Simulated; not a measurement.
In, 49 electrons, occupied as [Kr] 4d10 5s2 5p1. All-electron calculation, scalar-relativistic Kohn-Sham, XLYP, spin-polarised, spherical densities, finite nucleus; open shells are filled with parallel spins first (spin-orbit coupling, left out, can overturn this in heavy ions); Fermi nuclear charge, rms radius 4.6156 fm. Program: a radial shooting solver on a logarithmic mesh with Libxc functionals.

Unscreened Slater integrals over Kohn-Sham orbitals (cm^-1). They are taken over the spin-up orbitals.

F0(5p,5p): 53642
F2(5p,5p): 27407
F0(5p,5s): 61904
G1(5p,5s): 36982
F0(5p,4d): 70007
F2(5p,4d): 15611
G1(5p,4d): 5695.6
G3(5p,4d): 4648.9
F0(5p,4p): 71108
F2(5p,4p): 11428
G0(5p,4p): 1927.6
G2(5p,4p): 2407.1
F0(5s,5s): 75970
F0(5s,4d): 94353
G2(5s,4d): 13331
F0(5s,4p): 96994
G1(5s,4p): 5437.1
F0(4d,4d): 168320
F2(4d,4d): 83352
F4(4d,4d): 54453
F0(4d,4p): 187560
F2(4d,4p): 92651
G1(4d,4p): 117020
G3(4d,4p): 71607
F0(4p,4p): 214310
F2(4p,4p): 112210

Derived for the open shells (J is the average intra-shell exchange parameter used in DFT+U). 5p: J = F2/5 = 5481 cm^-1.

Run time: the calculation behind this took 0.36 s (wall time) on one thread (processor not recorded).
